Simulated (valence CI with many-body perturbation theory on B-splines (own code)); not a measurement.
# Ac XIX: what the settings do

Computed by relativistic CI+MBPT: three valence electrons over a frozen Dirac-Fock core [Xe] 4f14, radial functions for each j: 6 s, 6 p, 5 d, 5 f, 1 g, with the one-electron correlation potential Σ1, the two-electron term Σ2, the three-electron term Σ3, Breit, model QED; selected CI, second order for the rest, scaled by the run's own slope (own B-spline code, finite nucleus).

No measured spectrum was set against this ion. As an estimate, terms of the open shell hold to 2 to 4 % of their energy, and close levels can change places. The list stops below the first excitations out of the core. Only levels of the ground parity were solved; by the run's estimate the other parity begins above the list, which can be wrong where configurations are misplaced.

The reference run has the lowest level (5d3/2^3) J=3/2 and an ionisation energy of 417.219 eV. Its largest variational space holds 3015 state functions.

Levels are named by their leading jj configuration (3d3/2^4 stands for four electrons in 3d with j = 3/2), which in mixed levels can hold well under half, so a name can repeat and another be missing. Letters in brackets count levels of one name in rising energy.

Changed runs:
A. averaging of valence orbitals over low configurations on → off
B. natural orbitals for correlation on → off; highest l with Σ1, explicit Σ2 and valence Breit (higher l get mean screening factors) 3 → 0
C. scale of Σ1 1 → 1.1
D. correlating orbitals by l 3 3 3 3 1 → 0 0 0 0 0 (bad on purpose)

Excitation energies of the reference run in cm⁻¹, and shifts in cm⁻¹:

| Level | Reference | A | B | C | D |
| --- | --- | --- | --- | --- | --- |
| (5d3/2^2 5d5/2) J=5/2 [a] | 50848 | +23 | -1525 | +107 | -454 |
| (5d3/2^2 5d5/2) J=3/2 | 61271 | +6.9 | -991 | +103 | +87 |
| (5d3/2^2 5d5/2) J=7/2 | 66526 | +16 | -564 | +114 | +86 |
| (5d3/2^2 5d5/2) J=9/2 | 68724 | +15 | +365 | +109 | +385 |
| (5d3/2^2 5d5/2) J=1/2 | 69162 | +1.2 | -770 | +107 | +285 |
| (5d3/2^2 5d5/2) J=5/2 [b] | 100786 | -15 | -477 | +126 | +718 |
| (5d3/2 5d5/2^2) J=7/2 [a] | 117660 | +23 | -2465 | +212 | -109 |
| (5d3/2 5d5/2^2) J=9/2 | 124168 | +26 | -1845 | +218 | +1.7 |
| (5d3/2 5d5/2^2) J=3/2 [a] | 131452 | +6.0 | -3053 | +215 | +172 |
| (5d3/2 5d5/2^2) J=1/2 | 135713 | -3.8 | -2804 | +217 | +557 |
| (5d3/2 5d5/2^2) J=11/2 | 140100 | +20 | -116 | +219 | +743 |
| (5d3/2 5d5/2^2) J=5/2 [a] | 140504 | 0 | -892 | +205 | +676 |
| Ionisation energy (eV) | 417.219 | +0.0045 | -2.970 | +0.216 | -0.075 |

Cost: 5 timed runs behind this needed 26 to 50 s of wall time each (median 48 s), on one thread of Arm Neoverse V2. The hosts were shared with other jobs.
